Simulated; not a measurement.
Cm+, 95 electrons, occupied as [Xe] 4f14 5d10 5f7 6s1.5 6p6 7s2 7p0.5 (fractional occupations, a model configuration).

Calculated with a radial shooting solver on a logarithmic mesh with Libxc functionals: Dirac Kohn-Sham, PBEsol, spin-unpolarised, spherical densities, finite nucleus; open shells fill j = l - 1/2 first; Fermi nuclear charge, rms radius 5.8153 fm.

Energy parts (hartree):
| part | energy |
|---|---|
| total | -31330.7726 |
| kinetic | 39244.0137 |
| electron-nucleus | -81635.0117 |
| Hartree | 11570.4045 |
| exchange-correlation | -510.1791 |

Orbitals (lengths in bohr, moments of r in powers of bohr):
| orbital | occ. | eigenvalue (hartree) | <r^4> | small-component weight |
|---|---|---|---|---|
| 1s1/2 | 2 | -4716.127 | 1.562e-07 | 1.41e-01 |
| 2s1/2 | 2 | -895.7998 | 0.00002071 | 3.34e-02 |
| 2p1/2 | 2 | -866.2814 | 0.00001165 | 3.37e-02 |
| 2p3/2 | 4 | -692.2137 | 0.00002369 | 2.79e-02 |
| 3s1/2 | 2 | -229.5936 | 0.0007351 | 1.16e-02 |
| 3p1/2 | 2 | -215.8687 | 0.0006167 | 1.15e-02 |
| 3p3/2 | 4 | -175.3178 | 0.001033 | 9.84e-03 |
| 3d3/2 | 4 | -153.4556 | 0.0006463 | 9.74e-03 |
| 3d5/2 | 6 | -145.4283 | 0.0007471 | 9.33e-03 |
| 4s1/2 | 2 | -60.30673 | 0.01460 | 4.26e-03 |
| 4p1/2 | 2 | -53.98904 | 0.01466 | 4.17e-03 |
| 4p3/2 | 4 | -43.18650 | 0.02330 | 3.52e-03 |
| 4d3/2 | 4 | -33.10897 | 0.02382 | 3.30e-03 |
| 4d5/2 | 6 | -31.15100 | 0.02698 | 3.15e-03 |
| 4f5/2 | 6 | -17.87717 | 0.02669 | 2.81e-03 |
| 4f7/2 | 8 | -17.34850 | 0.02834 | 2.75e-03 |
| 5s1/2 | 2 | -14.03850 | 0.2490 | 1.43e-03 |
| 5p1/2 | 2 | -11.49438 | 0.2923 | 1.33e-03 |
| 5p3/2 | 4 | -8.79968 | 0.4695 | 1.10e-03 |
| 5d3/2 | 4 | -5.05578 | 0.7539 | 8.94e-04 |
| 5d5/2 | 6 | -4.65339 | 0.8669 | 8.42e-04 |
| 5f5/2 | 6 | -0.65945 | 6.059 | 4.29e-04 |
| 5f7/2 | 1 | -0.60694 | 6.937 | 4.09e-04 |
| 6s1/2 | 1.5 | -2.43157 | 5.771 | 3.56e-04 |
| 6p1/2 | 2 | -1.66958 | 9.076 | 2.88e-04 |
| 6p3/2 | 4 | -1.21816 | 16.66 | 2.15e-04 |
| 6d3/2 | 0 | -0.39374 | 93.72 | 9.62e-05 |
| 6d5/2 | 0 | -0.36232 | 115.0 | 8.62e-05 |
| 7s1/2 | 2 | -0.42259 | 234.7 | 5.59e-05 |
| 7p1/2 | 0.5 | -0.27586 | 504.4 | 3.80e-05 |
| 7p3/2 | 0 | -0.22523 | 851.0 | 3.02e-05 |

The highest occupied level is 7p1/2 at -7.506 eV. The configuration is held as typed, so some empty levels lie below it. The electron density at the nucleus is 8.658e+06 e/bohr^3. The density falls to 0.001 e/bohr^3 at r = 4.97 bohr. Summed over all electrons, <r^2> = 83.82 bohr^2, which gives a Langevin (diamagnetic) susceptibility term of -66.4 x 10^-6 cm^3/mol.

Cost: the run behind this took 0.33 s on one thread of Arm Neoverse N1. The host was shared, so the time is rough.
